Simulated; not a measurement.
Reactions of CH$_{5}$FGeSi, SMILES `F[CH]1[SiH2][GeH2]1`.

Gas-phase electronic energies from the program, PBE0-D4/def2-TZVP geometries. CBS: MP2 limit from def2 TZ/QZ plus the TZ coupled-cluster correction, frozen cores. This one scheme is used for every species, atoms too. Functionals use def2-TZVPP. No spin–orbit coupling; open shells (•) take unrestricted orbitals. Spin–orbit coupling would lower the free atoms: a little for C, F, Si; clearly for Ge. For Ge outer-core shells are correlated without core-valence functions, so the limit isn't a true one: a few kJ/mol of doubt a bond, and 10 to 20 or more in all where bonds break to atoms. Scalar relativity is left out up to krypton. Each species was taken in one conformer, which may not be the lowest.

```
                                                         reaction  CCSD(T)/CBS(def2) (kJ/mol)
        `F[CH]1[SiH2][GeH2]1` + NH₃ → `N[CH]1[SiH2][GeH2]1` + H–F                         -37
               `F[CH]1[SiH2][GeH2]1` → C• + F• + Ge• + 5 H• + Si•                        2745
`F[CH]1[SiH2][GeH2]1` + `CSCN` → `N[Si@H]1[GeH2][C@@H]1F` + `CSC`                           ?
        `F[CH]1[SiH2][GeH2]1` + H₂O → `O[CH]1[SiH2][GeH2]1` + H–F                          -9
```

Task: Fill in the missing values. (An estimate is asked.)

Result: the program gave: `F[CH]1[SiH2][GeH2]1` + `CSCN` → `N[Si@H]1[GeH2][C@@H]1F` + `CSC`: -116.2 kJ/mol.

Largest T1 diagnostic: 0.013, for `F[CH]1[SiH2][GeH2]1`.

Wall times of runs on species here (2 to 11 atoms): PBE0-D4/def2-TZVPP single point (9 runs), 0.15 to 4.7 s each; CCSD(T)/def2-TZVPP single point (9 runs), 0.25 s to 7.8 min each. They ran on 2 to 4 threads of various AMD EPYC and Arm Neoverse processors (where recorded). Some hosts were shared, and the program was a development build.
